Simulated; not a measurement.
Values are calculated unless marked as measured or tabulated.
Species: Db. Configuration: [Rn] 5f14 6d1 7s2 7p2 (not the ground configuration). Level of theory: Dirac Kohn-Sham, revPBE, spin-unpolarised, spherical densities, point nucleus; open shells are shared between the two j in proportion to 2j + 1 (a radial shooting solver on a logarithmic mesh with Libxc functionals).

Unscreened Slater integrals over Kohn-Sham orbitals (cm^-1). Large and small components are both included.

integral          value
F0(7p3/2,7p3/2)   43073
F2(7p3/2,7p3/2)   23095
F0(7p3/2,7p1/2)   47524
G2(7p3/2,7p1/2)   22877
F0(7p3/2,6d5/2)   52626
F2(7p3/2,6d5/2)   18625
G1(7p3/2,6d5/2)   11351
G3(7p3/2,6d5/2)  8338.2
F0(7p3/2,6d3/2)   53176
F2(7p3/2,6d3/2)   17460
G1(7p3/2,6d3/2)  8998.4
G3(7p3/2,6d3/2)  6926.4
F0(7p1/2,7p1/2)   54284
F0(7p1/2,6d5/2)   63411
G3(7p1/2,6d5/2)   16136
F0(7p1/2,6d3/2)   64419
G1(7p1/2,6d3/2)   20591
F0(6d5/2,6d5/2)   85742
F2(6d5/2,6d5/2)   44424
F4(6d5/2,6d5/2)   29186
F0(6d5/2,6d3/2)   88817
F2(6d5/2,6d3/2)   45971
G2(6d5/2,6d3/2)   45783
G4(6d5/2,6d3/2)   30142
F0(6d3/2,6d3/2)   92278
F2(6d3/2,6d3/2)   48054

The calculation behind this needed 0.24 s (wall time) on one thread (processor not recorded).
